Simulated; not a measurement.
Program: an electronic-structure code.

input.yaml

```yaml
crystal:
  periodic: [false, false, false]
  atoms:
    - { symbol: B, position_ang: [-0.006391, -0.026353, 0.010981] }
    - { symbol: O, position_ang: [0.046106, -0.113962, 1.412157] }
    - { symbol: H, position_ang: [-0.932152, -0.173569, 1.72501] }
    - { symbol: F, position_ang: [1.157815, 0.062973, -0.648462] }
    - { symbol: F, position_ang: [-1.174877, -0.03049, -0.662586] }
basis:
  gaussian: { orbitals: STO-3G }
hamiltonian:
  xc: pbe
md:
  timestep: 0.5
  n_steps: 25
  ensemble: nve
  temperature: 300.0
  initial_velocities: maxwell_boltzmann
  seed: 271732
  friction: 0.01
```

Run as:

```bash
$ dft run input.yaml --threads 1 --pin off --max-ram 2048MiB --backend cpu --events-out ev --progress --plain --runs-dir out
```

Task: Does this input run?

Result: The input was rejected before any iteration.

```
Error: invalid value for `md.friction`: only applies to ensemble: nvt_langevin or npt_langevin — drop it or switch ensemble
```

Run time: the PBE/STO-3G dynamics run behind this (5 atoms in its input) lasted 0.03 s of wall time on one thread of Arm Neoverse V2. The host was shared, so the time is rough. The program was a development build.
